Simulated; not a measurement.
The numbers below are computed, except where a source is named.
Problem. These are the eigenvalues of the occupied orbitals of an atom or ion with whole-number occupations (eV). Code: a radial shooting solver on a logarithmic mesh with Libxc functionals. Model: scalar-relativistic Kohn-Sham, PBE, spin-polarised, spherical densities, finite nucleus; Fermi nuclear charge, rms radius of each element as measured or else 0.836 A^(1/3) + 0.57 fm.

orbital  eigenvalue
1s up     -142468.0
1s down   -142467.9
2s up     -30221.20
2s down   -30216.08
2p up     -25076.94
2p down   -25072.41
3s up     -10264.20
3s down   -10261.54
3p up     -8845.980
3p down   -8842.999
3d up     -7786.654
3d down   -7782.166
4s up     -4812.665
4s down   -4799.197
4p up     -4294.560
4p down   -4281.328
4d up     -3873.137

Which element is it, and in what charge state? The configuration may be excited. Open shells, if any, are filled with parallel spins first.

Solution. Z = 99, einsteinium, charge +60: Es60+ in [Kr] 4d3. The list shows which subshells hold electrons but not how many an open one holds; the 1s level, -5235.6 hartree, gives Z - s = 102.3 by -(Z - s)^2/2, which with screening and relativity narrows Z to a few neighbours, and the depths of the outer levels then fix element, charge and occupations together.

The calculation behind this took 0.19 s on one thread (processor not recorded).
